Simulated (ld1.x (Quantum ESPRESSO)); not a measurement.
## Transferability test, PAW potential for Ni (Z = 28)

```json
{
  "Element": "nickel",
  "Generator": "ld1.x (Quantum ESPRESSO) 7.5",
  "Type": "PAW",
  "Functional": "LDA (PZ)",
  "Relativity": "scalar-relativistic",
  "Frozen core": "[Ne] 3s2",
  "Valence charge": "16",
  "Reference configuration": "3p6 3d8 4s2 4p0",
  "Partial waves": "4s (bound): rcut 1.70, rcutus 2.10 bohr; 4s channel at 0.15 Ry: rcut 1.70, rcutus 2.10 bohr; 3p (bound): rcut 1.10, rcutus 1.25 bohr; 4p (bound, empty): rcut 1.10, rcutus 1.25 bohr; 3d (bound): rcut 1.00, rcutus 1.15 bohr; 3d channel at 4.4 Ry: rcut 1.00, rcutus 1.15 bohr",
  "Local potential": "all-electron potential smoothed inside 0.95 bohr (lloc = -1)",
  "Core correction": "Bessel-smoothed model core inside 1.15 bohr",
  "Augmentation charge": "BESSEL, radius 0.95 bohr"
}
```

Energies are relative to the spin-unpolarised reference configuration 3p6 3d8 4s2 4p0; without spin polarisation the order of configurations can differ from experiment. Spin-polarised rows fill each open shell by Hund’s rule, majority spin first. The frozen-core shift is the all-electron ΔE with the core orbitals held at their reference shape minus the fully relaxed ΔE.

Its overlap operator is not positive definite in a basis up to 400 Ry (lowest eigenvalue p -0.97), so the file is unfit for use: the generalised eigenproblem breaks down once the basis is large enough, and its test numbers describe a broken file.

| valence configuration | charge | ΔE all-electron (eV) | error AE − PS (meV) | frozen-core shift (meV) |
| --- | --- | --- | --- | --- |
| 3p6 3d8 4s1 4p0 | +1 | 9.601 | +6.3 | +1.3 |
| 3p6 3d8 4s0 4p0 | +2 | 27.260 | +54 | +3.9 |
| 3p6 3d7 4s0 4p0 | +3 | 65.058 | +76 | +23 |
| 3p6 3d8 4s1.5 4p0 | +0.5 | 3.843 | +0.8 | +0.5 |
| 3p6 3d9 4s0 4p0 | +1 | 6.563 | +21 | +19 |
| 3p6 3d8 4s1 4p1 | 0 | 4.680 | +11 | +0.5 |
| 3p6 3d8 4s0 4p2 | 0 | 9.678 | +58 | +1.3 |
| 3p6 3d8 4s2 4p0 (spin-polarised) | 0 | -0.912 | -1.7 | +2.0 |
| 3p6 3d8 4s1 4p0 (spin-polarised) | +1 | 8.231 | +4.8 | +3.0 |

Note: ghost state, extra bound levels that the all-electron valence spectrum of the same l lacks: s at -370.3 eV (p not tested). A true bound ghost makes a file unfit for plane-wave use.

Cost: the run behind this took 3.9 s on one thread (processor not recorded).
